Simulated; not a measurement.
Results of a calculation; reference values are marked as such.
Species: Pu12+. Configuration: [Hg] 6p2 (the NIST ground configuration). Level of theory: scalar-relativistic Kohn-Sham, LB94 model potential, spin-polarised, spherical densities, finite nucleus; open shells are filled with parallel spins first (spin-orbit coupling, left out, can overturn this in heavy ions); Fermi nuclear charge, rms radius 5.8948 fm (a radial shooting solver on a logarithmic mesh with Libxc functionals).

Normalised radial functions P(r) = r R(r), r in bohr:

r	5d down	6s up
0.0009424	0.0000	0.0830
0.001088	0.0000	0.0906
0.001257	0.0001	0.0986
0.001452	0.0001	0.1069
0.001676	0.0001	0.1155
0.001936	0.0002	0.1242
0.002218	0.0003	0.1323
0.002562	0.0004	0.1405
0.002958	0.0005	0.1480
0.003417	0.0008	0.1544
0.003946	0.0012	0.1593
0.004557	0.0017	0.1618
0.005221	0.0024	0.1616
0.006029	0.0035	0.1576
0.006963	0.0050	0.1491
0.008042	0.0073	0.1350
0.009287	0.0105	0.1146
0.01073	0.0151	0.0871
0.01239	0.0215	0.0522
0.01419	0.0299	0.0128
0.01639	0.0420	-0.0349
0.01893	0.0585	-0.0866
0.02186	0.0806	-0.1387
0.02525	0.1097	-0.1863
0.02916	0.1469	-0.2229
0.0334	0.1904	-0.2406
0.03858	0.2455	-0.2344
0.04455	0.3085	-0.1964
0.05145	0.3760	-0.1243
0.05942	0.4417	-0.0215
0.06862	0.4957	0.1001
0.07862	0.5239	0.2135
0.0908	0.5149	0.3055
0.1049	0.4510	0.3393
0.1211	0.3218	0.2917
0.1399	0.1269	0.1566
0.1615	-0.1179	-0.0448
0.1851	-0.3637	-0.2509
0.2137	-0.5908	-0.4189
0.2468	-0.7268	-0.4674
0.285	-0.7213	-0.3559
0.3292	-0.5481	-0.0961
0.3802	-0.2188	0.2396
0.4391	0.2136	0.5350
0.503	0.6396	0.6684
0.5809	1.0196	0.5829
0.6709	1.2537	0.2670
0.7748	1.3069	-0.1948
0.8948	1.1910	-0.6637
1.033	0.9579	-1.0012
1.184	0.6949	-1.1232
1.367	0.4350	-1.0421
1.579	0.2357	-0.8117
1.824	0.1087	-0.5320
2.106	0.0418	-0.2902
2.432	0.0130	-0.1294
2.787	0.0035	-0.0491
3.218	0.0006	-0.0138
3.717	0.0001	-0.0029
4.293	0.0000	-0.0004

5d down: eigenvalue -310.92 eV, 2 radial nodes at r = 0.151, 0.410 bohr, <r> = 0.810 bohr, 90 % of the charge inside 1.16 bohr. 6s up: eigenvalue -232.01 eV, 5 radial nodes at r = 0.0148, 0.0610, 0.157, 0.344, 0.731 bohr, <r> = 1.24 bohr, 90 % of the charge inside 1.72 bohr.

Timing: the run behind this took 0.6 s of wall time on one thread (processor not recorded).
